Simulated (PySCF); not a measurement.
Input for PySCF:
```python
from pyscf import gto, scf, dft

mol = gto.Mole()
mol.atom = '''
    F    -0.612311    1.089806    0.040133
    C     0.005555    0.005324   -0.048213
    F    -0.598839   -1.033480   -0.032733
    F     1.249993   -0.026133   -0.000908
'''
mol.basis = '6-31g'
mol.charge = 1
mol.spin = 0
mol.verbose = 4
mol.build()

mf = dft.RKS(mol)
mf.xc = 'b3lyp'
mf.kernel()
g = mf.nuc_grad_method()
grad = g.kernel()
```

Task: What does this run give for the HOMO-LUMO gap, nuclear repulsion energy, number of basis functions, Mulliken (on the basis functions themselves) charges in atom order, total energy?

Result: 
The HOMO-LUMO gap is 9.96 eV and the nuclear repulsion energy is 129.8212 Eh. The number of basis functions comes out as 36 and the Mulliken (on the basis functions themselves) charges in atom order comes out as F1 -0.01, C2 0.99, F3 0.03, F4 -0.01. The total energy comes out as -337.0866 Eh.
